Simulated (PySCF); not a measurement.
## Radial density of Rn (radon, neutral)

UHF, [Xe] 4f14 5d10 6s2 6p5 7s1, high-spin 3P determinant (an excited configuration). All numbers are calculated (PySCF 2.14, scalar relativity by spin-free X2C-1e, in aug-cc-pwCVTZ-DK3 with one added diffuse shell each of s, d, f type (12s10p9d6f1g, 138 functions)).

```json
{"r (bohr)": "0.0135", "4πr²ρ (e/bohr)": "115.4", "4πr²(ρα − ρβ)": "0.0052"}
{"r (bohr)": "0.0227", "4πr²ρ (e/bohr)": "110.6", "4πr²(ρα − ρβ)": "0.0128"}
{"r (bohr)": "0.0382", "4πr²ρ (e/bohr)": "158.1", "4πr²(ρα − ρβ)": "0.0141"}
{"r (bohr)": "0.0642", "4πr²ρ (e/bohr)": "143.4", "4πr²(ρα − ρβ)": "-0.0043"}
{"r (bohr)": "0.108", "4πr²ρ (e/bohr)": "146.6", "4πr²(ρα − ρβ)": "0.0227"}
{"r (bohr)": "0.182", "4πr²ρ (e/bohr)": "115.3", "4πr²(ρα − ρβ)": "-0.0006"}
{"r (bohr)": "0.306", "4πr²ρ (e/bohr)": "107.1", "4πr²(ρα − ρβ)": "0.0481"}
{"r (bohr)": "0.514", "4πr²ρ (e/bohr)": "51.98", "4πr²(ρα − ρβ)": "0.0418"}
{"r (bohr)": "0.865", "4πr²ρ (e/bohr)": "27.61", "4πr²(ρα − ρβ)": "0.0229"}
{"r (bohr)": "1.45", "4πr²ρ (e/bohr)": "8.865", "4πr²(ρα − ρβ)": "0.3283"}
{"r (bohr)": "2.45", "4πr²ρ (e/bohr)": "3.237", "4πr²(ρα − ρβ)": "0.4911"}
{"r (bohr)": "4.12", "4πr²ρ (e/bohr)": "0.4928", "4πr²(ρα − ρβ)": "0.2353"}
{"r (bohr)": "6.92", "4πr²ρ (e/bohr)": "0.1520", "4πr²(ρα − ρβ)": "0.1499"}
{"r (bohr)": "11.6", "4πr²ρ (e/bohr)": "0.008642", "4πr²(ρα − ρβ)": "0.0086"}
```

Densities and radii are taken from the X2C orbitals without a picture-change correction, which distorts them close to the nucleus.

Spin-orbit coupling, absent here, splits the open shell strongly. The outer electron is Rydberg-like, and this basis confines it to a smaller radius and binds it less than a complete one would.

Problem. Where is the radial spin density 4πr²(ρα − ρβ) most negative, and why is it negative at all?

Solution. Around r = 0.0642 bohr, down to -0.0043 e/bohr: exchange with the open shell polarises the paired shells in an unrestricted calculation.
